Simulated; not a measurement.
Species: Lu3+. Configuration: [Xe] 4f14. Calculated with a radial shooting solver on a logarithmic mesh with Libxc functionals: Dirac Kohn-Sham, PBE, spin-unpolarised, spherical densities, finite nucleus; Fermi nuclear charge, rms radius 5.37 fm.

Unscreened Slater integrals over Kohn-Sham orbitals (hartree). Large and small components are both included.

integral            value
F0(4f7/2,4f7/2)    1.2948
F2(4f7/2,4f7/2)   0.60607
F4(4f7/2,4f7/2)   0.37846
F6(4f7/2,4f7/2)   0.27177
F0(4f7/2,4f5/2)    1.3068
F2(4f7/2,4f5/2)   0.61231
F4(4f7/2,4f5/2)   0.38249
G2(4f7/2,4f5/2)   0.61039
G4(4f7/2,4f5/2)   0.38134
G6(4f7/2,4f5/2)   0.27390
F0(4f7/2,5p3/2)   0.77780
F2(4f7/2,5p3/2)   0.25477
G2(4f7/2,5p3/2)   0.12857
G4(4f7/2,5p3/2)  0.099351
F0(4f7/2,5p1/2)   0.82811
G4(4f7/2,5p1/2)   0.11842
F0(4f5/2,4f5/2)    1.3191
F2(4f5/2,4f5/2)   0.61882
F4(4f5/2,4f5/2)   0.38670
F0(4f5/2,5p3/2)   0.78049
F2(4f5/2,5p3/2)   0.25200
G2(4f5/2,5p3/2)   0.12434
G4(4f5/2,5p3/2)  0.096585
F0(4f5/2,5p1/2)   0.83131
G2(4f5/2,5p1/2)   0.15097
F0(5p3/2,5p3/2)   0.64254
F2(5p3/2,5p3/2)   0.34623
F0(5p3/2,5p1/2)   0.66603
G2(5p3/2,5p1/2)   0.35302
F0(5p1/2,5p1/2)   0.69326

Run time: the run behind this took 0.15 s (wall time) on one thread (processor not recorded).
